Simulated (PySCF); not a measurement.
C4GaN4 (charge -1).
Structure used (PBE0-D3(BJ)/def2-SVP), in Å, numbered top down from 1:
```
atom  x, y, z in Å
N1    -0.358   -2.577   -3.152
C2    -0.450   -1.766   -2.326
Ga3   -0.612   -0.394   -0.917
C4     1.124   -0.155   -0.008
N5     2.141   -0.009    0.532
C6    -1.956   -0.981    0.402
N7    -2.746   -1.329    1.179
C8    -1.175    1.317   -1.722
N9    -1.506    2.323   -2.199
```

Theory: TDDFT CAM-B3LYP/def2-SVPD, vertical, gas phase, core orbitals frozen in the response in PySCF. The geometry's basis has no diffuse functions, a weakness for an anion. Relativistic effects, spin–orbit coupling among them, are left out although an element past zinc is present.

Problem. List the vertical singlet excitations with oscillator strengths and describe the spectrum.

Solution. 

| state | E (eV) | λ (nm) | f | main configurations (H = HOMO, L = LUMO) |
| --- | --- | --- | --- | --- |
| S1 | 7.21 | 171.9 | 0.0000 | H-4→L/L+1/L+2 (≥16%), H-5→L/L+1/L+2 (≥14%), H-3→L/L+1/L+2 (≥12%) |
| S2 | 7.25 | 170.9 | 0.0000 | H-2/H-1/H→L/L+1/L+2 (≥26%) |
| S3 | 7.25 | 170.9 | 0.0000 | H-2/H-1/H→L/L+1/L+2 (≥25%) |
| S4 | 7.26 | 170.8 | 0.0000 | H-2/H-1/H→L/L+1/L+2 (≥24%), H-7→L/L+1/L+2 (≥9%) |
| S5 | 7.52 | 164.9 | 0.0000 | H-5→L/L+1/L+2 (≥11%), H-4→L/L+1/L+2 (≥10%), H-2/H-1/H→L/L+1/L+2 (≥8%) |
| S6 | 7.52 | 164.8 | 0.0000 | H-2/H-1/H→L/L+1/L+2 (≥20%), H-3→L/L+1/L+2 (≥18%) |
| S7 | 7.53 | 164.6 | 0.0000 | H-7→L/L+1/L+2 (≥16%), H-4→L/L+1/L+2 (≥13%), H-3→L/L+1/L+2 (≥12%) |
| S8 | 7.53 | 164.6 | 0.0000 | H-4→L/L+1/L+2 (≥16%), H-3→L/L+1/L+2 (≥12%), H-6→L/L+1/L+2 (≥9%) |
| S9 | 7.53 | 164.6 | 0.0000 | H-5→L/L+1/L+2 (≥23%), H-6→L/L+1/L+2 (≥10%), H-4→L+4 (8%) |

Triplets, Tamm–Dancoff:

```csv
state,E (eV),λ (nm),"main configurations (H = HOMO, L = LUMO)"
T1,5.99,206.8,"H-6→L/L+1/L+2 (≥12%), H-5→L/L+1/L+2 (≥9%), H-3→L+4 (9%)"
T2,6.00,206.8,"H-3→L/L+1/L+2 (≥8%), H-2/H-1/H→L/L+1/L+2 (≥8%)"
T3,6.00,206.8,H-3→L/L+1/L+2 (≥9%)
T4,6.00,206.7,"H-2/H-1/H→L/L+1/L+2 (≥23%), H-6→L+5 (9%)"
```

The lowest singlet lies at 7.21 eV (172 nm, vacuum ultraviolet) and is dark (f under 0.0005); its leading configuration is HOMO-4→LUMO/LUMO+1/LUMO+2 (≥16%). The largest oscillator strength of a single state is 0.0000. S2/S3/S4 and S5/S6/S7/S8/S9 lie within about 0.01 eV of each other in each set; the point group Td has degenerate representations, and within a degenerate level the listed configurations can mix freely. Löwdin shares by element: HOMO (one of a set within 0.03 eV) nitrogen 52% (atoms not listed hold the other 48%); LUMO (one of a set within 0.03 eV) gallium 27%, carbon 23% or more, nitrogen 12% or more (atoms not listed hold the other 38%). The oscillator strengths of these states sum to 0.000; summed over the whole spectrum of an exact calculation they would give the number of electrons, 84 (Thomas–Reiche–Kuhn). Of the 9 states listed, none reaches f = 0.01 and 9 stay under 0.0005. The listed states span 0.32 eV, and the widest gap between neighbours is 0.26 eV (S4 to S5). No detachment energy is given for this anion; states above it aren't bound, and a finite basis only mimics them. Orbitals of the list HOMO-3 to LUMO+2 that lie within 0.01 eV of each other are written together with a slash and their weights summed (≥ marks a lower bound); for degenerate orbitals outside that list single weights are arbitrary. Singlets were solved by full linear response, triplets in the Tamm–Dancoff approximation. The highest level found (7.63 eV, f 0.0049 so far) is left out, since the window may have cut off a degenerate partner.

Cost: the TDDFT CAM-B3LYP/def2-SVPD run behind this (9 atoms in its input) took 2.2 min of wall time on one thread (processor not recorded).
